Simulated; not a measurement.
Values are calculated unless marked as measured or tabulated.
Md4+, configuration [Rn] 5f11 (the NIST ground configuration).

Code: a radial shooting solver on a logarithmic mesh with Libxc functionals. Model: scalar-relativistic Kohn-Sham, exchange-only B88, spin-polarised, spherical densities, finite nucleus; open shells are filled with parallel spins first (spin-orbit coupling, left out, can overturn this in heavy ions); Fermi nuclear charge, rms radius 5.89 fm (estimated from 0.836 A^(1/3) + 0.57 fm).

Energy parts (hartree):
| part | energy |
|---|---|
| total | -35601.0378 |
| kinetic | 43749.5838 |
| electron-nucleus | -91698.9055 |
| Hartree | 12903.3224 |
| exchange | -555.0385 |

Orbitals (lengths in bohr, moments of r in powers of bohr; r(90%) holds 90 % of the orbital's charge):
1s down: occ. 1; eigenvalue (hartree) -5375.286; r(90%) 0.0221; <1/r> 146.7
1s up: occ. 1; eigenvalue (hartree) -5375.286; r(90%) 0.0221; <1/r> 146.7
2s up: occ. 1; eigenvalue (hartree) -1044.435; r(90%) 0.0777; <1/r> 34.66
2s down: occ. 1; eigenvalue (hartree) -1044.434; r(90%) 0.0777; <1/r> 34.66
2p up: occ. 3; eigenvalue (hartree) -835.9807; r(90%) 0.0779; <1/r> 27.27
2p down: occ. 3; eigenvalue (hartree) -835.9800; r(90%) 0.0779; <1/r> 27.27
3s up: occ. 1; eigenvalue (hartree) -272.5992; r(90%) 0.189; <1/r> 12.64
3s down: occ. 1; eigenvalue (hartree) -272.5811; r(90%) 0.189; <1/r> 12.64
3p up: occ. 3; eigenvalue (hartree) -215.9363; r(90%) 0.202; <1/r> 10.60
3p down: occ. 3; eigenvalue (hartree) -215.9169; r(90%) 0.202; <1/r> 10.60
3d up: occ. 5; eigenvalue (hartree) -173.6742; r(90%) 0.190; <1/r> 9.713
3d down: occ. 5; eigenvalue (hartree) -173.6587; r(90%) 0.190; <1/r> 9.713
4s up: occ. 1; eigenvalue (hartree) -74.30138; r(90%) 0.393; <1/r> 5.543
4s down: occ. 1; eigenvalue (hartree) -74.28971; r(90%) 0.393; <1/r> 5.542
4p up: occ. 3; eigenvalue (hartree) -55.86429; r(90%) 0.433; <1/r> 4.740
4p down: occ. 3; eigenvalue (hartree) -55.85458; r(90%) 0.433; <1/r> 4.740
4d up: occ. 5; eigenvalue (hartree) -39.76247; r(90%) 0.457; <1/r> 4.273
4d down: occ. 5; eigenvalue (hartree) -39.75147; r(90%) 0.457; <1/r> 4.273
4f up: occ. 7; eigenvalue (hartree) -23.58621; r(90%) 0.459; <1/r> 3.933
4f down: occ. 7; eigenvalue (hartree) -23.56869; r(90%) 0.459; <1/r> 3.933
5s up: occ. 1; eigenvalue (hartree) -18.48990; r(90%) 0.783; <1/r> 2.572
5s down: occ. 1; eigenvalue (hartree) -18.43411; r(90%) 0.782; <1/r> 2.576
5p up: occ. 3; eigenvalue (hartree) -12.55384; r(90%) 0.896; <1/r> 2.179
5p down: occ. 3; eigenvalue (hartree) -12.48329; r(90%) 0.895; <1/r> 2.183
5d up: occ. 5; eigenvalue (hartree) -7.00251; r(90%) 1.05; <1/r> 1.836
5d down: occ. 5; eigenvalue (hartree) -6.92240; r(90%) 1.05; <1/r> 1.839
6s up: occ. 1; eigenvalue (hartree) -3.93993; r(90%) 1.70; <1/r> 1.112
6s down: occ. 1; eigenvalue (hartree) -3.87398; r(90%) 1.71; <1/r> 1.106
6p up: occ. 3; eigenvalue (hartree) -2.49367; r(90%) 2.12; <1/r> 0.8731
6p down: occ. 3; eigenvalue (hartree) -2.44780; r(90%) 2.14; <1/r> 0.8648
5f up: occ. 7; eigenvalue (hartree) -1.92140; r(90%) 1.56; <1/r> 1.320
5f down: occ. 4; eigenvalue (hartree) -1.84442; r(90%) 1.58; <1/r> 1.312

The highest occupied level is 5f down at -50.189 eV. The spin density at the nucleus is -13.65 e/bohr^3 (1s 0.03, 2s -2.72, 3s -19.24, 4s 17.64, 5s -63.45, 6s 54.08). For comparison, the ionisation energy in NIST's Atomic Spectra Database is 54 eV (theoretical). In exact Kohn-Sham theory the highest level is minus the ionisation energy, but local and semilocal functionals leave it too shallow, through self-interaction and a potential that decays too fast; potentials with the right tail come closer. The density falls to 0.001 e/bohr^3 at r = 3.14 bohr. The electron density at the nucleus is 1.497e+07 e/bohr^3 (large components only).

Timing: the calculation behind this took 0.39 s of wall time on one thread (processor not recorded).
